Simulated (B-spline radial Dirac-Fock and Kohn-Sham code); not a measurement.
## Photoabsorption cross section of Np by shell

System: neutral neptunium, [Rn] 5f4 6d1 7s2.

Level of theory: the independent-particle Dirac-Slater model, thresholds from Dirac-Fock; a radial atomic solver.

Computed thresholds (eV): K 118669.8, L1 22438.7, L2 21606.5, L3 17615.4, M1 5754.1, M2 5378.2, M3 4448.0, M4 3858.1, M5 3672.9, N1 1514.2, N2 1343.7, N3 1097.8, N4 826.0, N5 780.9, N6 421.5, N7 410.1, O1 349.3, O2 280.5, O3 222.4, O4 118.6, O5 109.9, O6 7.44, O7 6.54, P1 57.48, P2 35.42, P3 25.53, P4 4.66, P5 4.39, Q1 5.33.

| photon energy (eV) | total (b) | K (%) | L (%) | M (%) | N (%) | O (%) | P (%) | Q (%) | tabulated (b) |
| --- | --- | --- | --- | --- | --- | --- | --- | --- | --- |
| 40.5 | 1.867e+07 | – | – | – | – | 50.2 | 49.6 | 0.2 | – |
| 41.8 | 1.802e+07 | – | – | – | – | 53.2 | 46.7 | 0.2 | – |
| 212 | 705200 | – | – | – | – | 78.8 | 20.7 | 0.5 | – |
| 213 | 693500 | – | – | – | – | 78.6 | 20.9 | 0.5 | – |
| 308 | 755500 | – | – | – | – | 88.6 | 11.1 | 0.3 | – |
| 326 | 720800 | – | – | – | – | 88.9 | 10.8 | 0.3 | – |
| 380 | 708000 | – | – | – | – | 90.7 | 9.0 | 0.2 | – |
| 428 | 809100 | – | – | – | 18.2 | 74.9 | 6.8 | 0.2 | – |
| 579 | 4.454e+06 | – | – | – | 88.0 | 11.2 | 0.8 | 0.0 | – |
| 717 | 3.830e+06 | – | – | – | 88.6 | 10.6 | 0.7 | 0.0 | – |
| 875 | 3.383e+06 | – | – | – | 89.8 | 9.6 | 0.6 | 0.0 | – |
| 1440 | 1.492e+06 | – | – | – | 88.6 | 10.6 | 0.7 | 0.0 | 1.483e+06 |
| 1930 | 835200 | – | – | – | 87.6 | 11.6 | 0.8 | 0.0 | 826000 |
| 2120 | 683300 | – | – | – | 87.2 | 11.9 | 0.8 | 0.0 | 674600 |
| 2150 | 662900 | – | – | – | 87.1 | 12.0 | 0.8 | 0.0 | 654100 |
| 2920 | 336700 | – | – | – | 85.7 | 13.3 | 1.0 | 0.0 | 333200 |
| 3060 | 303000 | – | – | – | 85.5 | 13.5 | 1.0 | 0.0 | 300000 |
| 3480 | 226100 | – | – | – | 84.9 | 14.0 | 1.1 | 0.0 | 223400 |
| 4420 | 423500 | – | – | 69.4 | 25.6 | 4.5 | 0.4 | 0.0 | – |
| 4620 | 443600 | – | – | 73.7 | 22.0 | 3.9 | 0.3 | 0.0 | 442800 |
| 22900 | 32260 | – | 73.7 | 19.7 | 5.2 | 1.2 | 0.2 | 0.0 | 32360 |
| 29200 | 17410 | – | 74.3 | 19.2 | 5.1 | 1.2 | 0.2 | 0.0 | 17470 |
| 52200 | 3809 | – | 75.0 | 18.6 | 5.0 | 1.2 | 0.2 | 0.0 | 3817 |

Tabulated values: Elam, Ravel and Sieber (2002) photoabsorption table (xraylib 4.2).

Run: 5.1 s of CPU time on 1 thread of Neoverse-V1 (shared host), peak memory 0.48 GiB.
